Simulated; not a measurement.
C₃H₅BCl₂ (`C=CCB(Cl)Cl`). Charge 0, multiplicity 1. The structure was optimised at the PBE0-D4/def2-TZVP level. It is one conformer, not always the lowest.

```xyz
11

C     1.139   -1.427    0.076
C     0.753   -0.253   -0.404
C     0.036    0.800    0.392
B    -1.454    0.811   -0.082
Cl   -2.713    0.057    0.864
Cl   -1.892    1.529   -1.617
H     1.636   -2.156   -0.554
H     0.977   -1.699    1.114
H     0.924   -0.022   -1.452
H     0.489    1.779    0.203
H     0.104    0.580    1.459
```

Question: What is the dipole moment at r2SCAN/def2-TZVPP? (Estimate.)

Answer: the program gave: 1.24 D, with components (1.17, 0.10, 0.37) D in this frame, pointing from negative to positive charge.

Question: And with PBE, B3LYP, ωB97M-V? (Estimate.)

Answer: the program gave: PBE 1.14 D, B3LYP 1.21 D, ωB97M-V 1.20 D.

Question: Give the Mulliken charges with r2SCAN, ωB97M-V, PBE in def2-TZVPP. (Best estimate.)

Answer: the program gave:
```csv
atom,r2SCAN,ωB97M-V,PBE
C1,-0.19,-0.21,-0.20
C2,-0.12,-0.14,-0.14
C3,-0.05,-0.15,-0.09
B4,0.23,0.13,0.17
Cl5,-0.11,-0.08,-0.10
Cl6,-0.12,-0.09,-0.11
H7,0.08,0.10,0.10
H8,0.07,0.09,0.08
H9,0.09,0.12,0.10
H10,0.07,0.12,0.10
H11,0.06,0.10,0.08
```

B3LYP here is the variant with VWN-RPA as its local correlation; programs differ in this.

Wall times of runs on this molecule (11 atoms): PBE0-D4/def2-TZVPP single point, 3.7 s; B97M-V/def2-TZVPP single point, 11 s; wB97M-V/def2-TZVPP single point, 12 s; PBE0-D4/def2-TZVP relaxation, 47 s; PBE0-D4/def2-TZVP vibrational analysis, 3.2 min. They ran on 4 threads of Arm Neoverse V2. The hosts were shared, so the times are rough. The program was a development build.
